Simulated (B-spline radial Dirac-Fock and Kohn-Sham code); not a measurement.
## Core and valence levels of Pt⁵⁺

System: the Pt⁵⁺ ion in the configuration 1s2 2s2 2p6 3s2 3p6 3d10 4s2 4p6 4d10 4f14 5s2 5p6 5d5, inside a Watson sphere of charge -5 and radius 1.6 Å (a model of the Madelung potential; inside it an electron's potential energy is raised by 45.0 eV); nuclear rms radius 5.427 fm (A = 195).

Input of the calculation (task.json; shells as n, l, electrons):

```json
{"items": [{
  "Z": 78,
  "q": 5,
  "cfg": [[1, 0, 2], [2, 0, 2], [2, 1, 6], [3, 0, 2], [3, 1, 6], [3, 2, 10], [4, 0, 2], [4, 1, 6], [4, 2, 10], [4, 3, 14], [5, 0, 2], [5, 1, 6], [5, 2, 5]],
  "A": 195,
  "rrms": 5.427,
  "watson": [-5, 1.6],
  "do": ["binding"]
}]}
```

Launch: `python xray_run.py task.json out`

The computed values come from a radial atomic solver: Dirac-Fock energy differences between relaxed states, corrected for Breit and QED terms. Electron correlation is not included. Energies are counted from the vacuum level.

All terms are in eV, carry their sign (relaxation lowers the binding energy) and add up to the binding energy; ⟨r⟩ is the mean radius of the orbital in the initial state.

| subshell | −ε (Koopmans) | relaxation | Breit | QED | binding energy | ⟨r⟩ (bohr) |
| --- | --- | --- | --- | --- | --- | --- |
| 1s | 78933.8 | -89.56 | -273.06 | -143.78 | 78427.4 | 0.017 |
| 2s | 14030.4 | -52.91 | -31.18 | -21.57 | 13924.7 | 0.072 |
| 2p1/2 | 13420.1 | -57.66 | -51.61 | -0.30 | 13310.6 | 0.059 |
| 2p3/2 | 11688.1 | -54.05 | -30.55 | -2.28 | 11601.2 | 0.068 |
| 3s | 3380.8 | -28.95 | -5.72 | -5.02 | 3341.1 | 0.186 |
| 3p1/2 | 3108.5 | -30.10 | -9.81 | -0.20 | 3068.3 | 0.177 |
| 3p3/2 | 2722.3 | -28.14 | -5.35 | -0.58 | 2688.3 | 0.192 |
| 3d3/2 | 2274.8 | -31.11 | -4.25 | 0.38 | 2239.9 | 0.168 |
| 3d5/2 | 2192.4 | -30.42 | -2.71 | 0.16 | 2159.5 | 0.172 |
| 4s | 781.4 | -11.11 | -1.17 | -1.24 | 767.8 | 0.415 |
| 4p1/2 | 664.8 | -11.01 | -2.06 | -0.03 | 651.7 | 0.418 |
| 4p3/2 | 571.8 | -9.83 | -0.97 | -0.12 | 560.9 | 0.450 |
| 4d3/2 | 380.7 | -9.68 | -0.57 | 0.09 | 370.6 | 0.461 |
| 4d5/2 | 363.2 | -9.29 | -0.24 | 0.05 | 353.7 | 0.472 |
| 4f5/2 | 117.4 | -8.78 | 0.12 | 0.07 | 108.8 | 0.507 |
| 4f7/2 | 113.8 | -8.58 | 0.25 | 0.05 | 105.5 | 0.514 |
| 5s | 142.5 | -2.06 | -0.19 | -0.24 | 140.0 | 0.954 |
| 5p1/2 | 101.8 | -1.81 | -0.31 | 0.00 | 99.71 | 1.023 |
| 5p3/2 | 85.50 | -1.48 | -0.12 | -0.01 | 83.89 | 1.104 |
| 5d | 29.92 | -0.82 | -0.01 | 0.01 | 29.10 | 1.397 |

For the deepest level, K (1s), the Breit terms make up -0.348 % of the binding energy, QED -0.183 % and orbital relaxation -0.114 %.
